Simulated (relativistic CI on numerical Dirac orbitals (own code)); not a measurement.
# Pu VII: q coefficients

These numbers are calculated, not measured: Dirac-Coulomb-Breit CI, orbitals from a KLI potential per configuration, derivatives by finite differences, unscaled Slater integrals, QED left out (own radial code, finite nucleus).

CI space (outside the closed core [Xe] 4f14 5d10): 5f3 6s2 6p5, 5f2 6s2 6p6, 5f 6s2 6p6 6d, 5f 6s2 6p6 7s, 5f3 6s 6p6, 5f 6s2 6p6 7p, 5f 6s2 6p6 6f, 5f2 6s2 6p5 7s. The list is cut by size and lacks configurations that can hold low levels.

With x = (α/α₀)² − 1 an excitation energy changes as ω = ω₀ + qx; K = 2q/ω₀ is the relative enhancement. Terms are leading LS components, so labels can repeat.

Lowest level 5f2 6s2 6p6 3H_4.

```tsv
Level	ω₀ (cm⁻¹)	q (cm⁻¹)	K
5f2 6s2 6p6 3F_2	6154.6	659.7	0.214
5f2 6s2 6p6 3H_5	8796.5	7199	1.64
5f2 6s2 6p6 3F_3	12963.5	7007	1.08
5f2 6s2 6p6 3F_4	13564.1	6660	0.982
5f2 6s2 6p6 3H_6	16501.8	12100	1.47
5f2 6s2 6p6 1D_2	23890.3	6465	0.541
5f2 6s2 6p6 3F_4	23917.4	14150	1.18
5f2 6s2 6p6 3P_0	24790.7	3093	0.25
5f2 6s2 6p6 3P_1	28423.6	7303	0.514
5f2 6s2 6p6 1I_6	31691.9	8639	0.545
5f2 6s2 6p6 3P_2	35455.9	13780	0.777
5f2 6s2 6p6 1S_0	67907.0	8138	0.24
5f3 6s2 6p5 5H_3	71871.9	67580	1.88
5f3 6s2 6p5 5H_4	74986.2	68070	1.82
5f3 6s2 6p5 5H_5	79340.4	69700	1.76
5f3 6s2 6p5 5K_6	82544.1	68550	1.66
5f3 6s2 6p5 5F_1	84241.3	67250	1.6
5f3 6s2 6p5 3I_5	84895.2	69960	1.65
5f3 6s2 6p5 5F_2	86182.1	69530	1.61
5f3 6s2 6p5 5K_7	86330.4	72780	1.69
5f3 6s2 6p5 5H_6	86524.9	73380	1.7
5f3 6s2 6p5 3H_4	86914.1	70090	1.61
5f3 6s2 6p5 5F_3	88200.0	70590	1.6
```

At this charge configurations can still be misplaced by up to about 7 % of their energy. Terms inside the open d or f shell come out 10 to 20 % too wide with unscaled integrals. Levels and lines within the n = 5 or 6 shells can be off by up to 10 % or somewhat more, and those that change n by about 2 %, since core polarisation is missing. Levels that differ in their count of f electrons can be misplaced by several ten thousand cm⁻¹, since the correlation energy of f electrons is missing or only estimated; rates across such gaps can be off by orders of magnitude.
